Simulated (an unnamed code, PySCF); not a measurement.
Species: C4H8, charge 0, singlet. C4H8 (SMILES C/C=C/C).
B3LYP-D3(BJ)/def2-TZVP minimum from the unnamed code:
```xyz
12

C     -1.9511     0.1325    -0.0440
C     -0.5069     0.2933     0.3131
C      0.5069    -0.2933    -0.3131
C      1.9511    -0.1325     0.0440
H     -2.0781    -0.5365    -0.8965
H     -2.4059     1.0950    -0.2963
H     -2.5235    -0.2738     0.7952
H     -0.2899     0.9466     1.1559
H      0.2899    -0.9466    -1.1559
H      2.0781     0.5365     0.8965
H      2.5235     0.2738    -0.7952
H      2.4059    -1.0950     0.2963
```
Charge 0, spin multiplicity 1.

Total energies in hartree (unnamed code). Open shells are spin-unrestricted; no spin-orbit coupling. Cores are frozen in correlated methods. No relativity. Where a partner has so few electrons that a lower coupled-cluster level is exact, that level stands in.

```tsv
species	HF/cc-pVTZ	CCSD(T)/cc-pVTZ	HF/cc-pVQZ	CCSD(T)/cc-pVQZ	CCSD(T)/cc-pVDZ	CCSDT(Q)/cc-pVDZ
1: C4H8 (SMILES C/C=C/C)	-156.16781	-156.92539	-156.17790	-156.97173	-156.75798	-156.76017
2: C (triplet)	-37.69157	-37.78076	-37.69331	-37.78654	-37.76038	-37.76071
3: H (doublet)	-0.49981	-0.49981	-0.49995	-0.49995	-0.49928	-0.49928
```

Work out the enthalpy of formation at 298 K (by atomisation, with rigid-rotor harmonic-oscillator terms from PySCF's Hessian at B3LYP-D3(BJ)/def2-TZVP and the atoms' measured values of the G2/97 table; no spin-orbit terms) in kJ/mol: take Hartree-Fock from cc-pVQZ, extrapolate the CCSD(T) correlation energy as X^-3 (X = 3, 4), and add CCSDT(Q) - CCSD(T) in cc-pVDZ. The further terms named in the bracket sum to +1.84127 hartree. 1 hartree = 2625.5 kJ/mol.


Species 1: correlation (64·(-0.79383) - 27·(-0.75758))/37 = -0.82028; step -0.00219; E1 = -156.17790 + (-0.82028) + (-0.00219) = -157.00037
Species 2: correlation (64·(-0.09323) - 27·(-0.08919))/37 = -0.09618; step -0.00033; E2 = -37.69331 + (-0.09618) + (-0.00033) = -37.78982
Species 3: correlation (64·(0.00000) - 27·(0.00000))/37 = 0.00000; step +0.00000; E3 = -0.49995 + (0.00000) + (+0.00000) = -0.49995
+1·E1 -4·E2 -8·E3 +1.84127 = -0.00022 hartree = -0.6 kJ/mol. Measured: -2.7 kcal/mol, -11.2 kJ/mol (Active Thermochemical Tables 1.112 (ions: stationary electron), as tabulated in the package chemicals); atomic spin-orbit terms, which the calculations lack, would raise the computed values. The composite differs from it by +10.6 kJ/mol; core, relativistic and spin-orbit terms are not in it. Core correlation strengthens the bonds of hydrocarbons against the free atoms, so leaving it out makes the computed enthalpy of formation too high, as seen here.
